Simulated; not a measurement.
Task: Species: the fermium ion Fm4+. Configuration: [Rn] 5f10 (the NIST ground configuration). All-electron calculation, scalar-relativistic Kohn-Sham, PBE, spin-unpolarised, spherical densities, point nucleus. Program: a radial shooting solver on a logarithmic mesh with Libxc functionals. Some entries of the table are withheld. Estimate them.

orbital,occ.,eigenvalue (hartree),<r> (bohr),<r^2> (bohr^2)
1s,2,-5256.726,0.01196,(1)
2s,2,-1017.151,0.05020,0.003013
2p,6,-815.5756,0.04811,(2)
3s,2,(3),0.1299,0.01936
3p,6,-209.9380,0.1364,0.02161
3d,10,(4),0.1247,0.01815
4s,2,-71.90952,0.2790,0.08780
4p,6,-54.09508,0.3047,0.1054
4d,10,(5),0.3149,0.1139
4f,14,-22.64072,0.3046,0.1077
5s,2,-17.88628,0.5657,0.3576
5p,6,-12.17568,0.6423,0.4629
5d,10,-6.80759,0.7398,0.6209
6s,2,-3.87505,1.220,1.660
6p,6,-2.48291,1.505,2.533
5f,10,-1.89381,(6),1.247

Result: 
(1) 1s <r^2> (bohr^2): 0.0002038
(2) 2p <r^2> (bohr^2): 0.002845
(3) 3s eigenvalue (hartree): -264.7582
(4) 3d eigenvalue (hartree): -168.8913
(5) 4d eigenvalue (hartree): -38.45541
(6) 5f <r> (bohr): 1.023

Time and hardware: the run behind this took 0.21 s of wall time on one thread (processor not recorded).
